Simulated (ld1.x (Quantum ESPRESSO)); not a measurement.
**Configuration tests for tin (PAW)**

- Element: tin
- Generator: ld1.x (Quantum ESPRESSO) 7.5
- Type: PAW
- Functional: PBE
- Relativity: scalar-relativistic
- Frozen core: [Kr] 4d10
- Valence charge: 4
- Reference configuration: 5s1.5 5p2.5
- Partial waves: 5s (bound): rcut 1.65, rcutus 2.10 bohr; 5s channel at -0.2 Ry: rcut 1.65, rcutus 2.10 bohr; 5p (bound): rcut 1.90, rcutus 2.45 bohr; 5p channel at 4.85 Ry: rcut 1.90, rcutus 2.45 bohr
- Local potential: all-electron potential smoothed inside 2.00 bohr (lloc = -1)
- Core correction: Bessel-smoothed model core inside 1.10 bohr
- Augmentation charge: PSQ, radius 1.70 bohr

Energies are relative to the spin-unpolarised reference configuration 5s1.5 5p2.5; without spin polarisation the order of configurations can differ from experiment. Not all tests gave a result: test run stopped at test 6 of 7 (negative rho).

```json
{"valence configuration": "5s2 5p2", "charge": "0", "ΔE all-electron (eV)": "-3.459", "error AE − PS (meV)": "-3.3"}
{"valence configuration": "5s2 5p1", "charge": "+1", "ΔE all-electron (eV)": "3.416", "error AE − PS (meV)": "-3.8"}
{"valence configuration": "5s2 5p0", "charge": "+2", "ΔE all-electron (eV)": "17.368", "error AE − PS (meV)": "-50"}
{"valence configuration": "5s1 5p3", "charge": "0", "ΔE all-electron (eV)": "3.519", "error AE − PS (meV)": "-4.0"}
{"valence configuration": "5s2 5p2.3", "charge": "-0.3", "ΔE all-electron (eV)": "-4.308", "error AE − PS (meV)": "-4.3"}
```

Levels in the configuration 5s2 5p1:

| level | all-electron (eV) | pseudo (eV) |
| --- | --- | --- |
| 5s | -17.811 | -17.825 |
| 5p | -10.255 | -10.265 |

Timing: the run behind this needed 1.2 s (wall time) on one thread (processor not recorded).
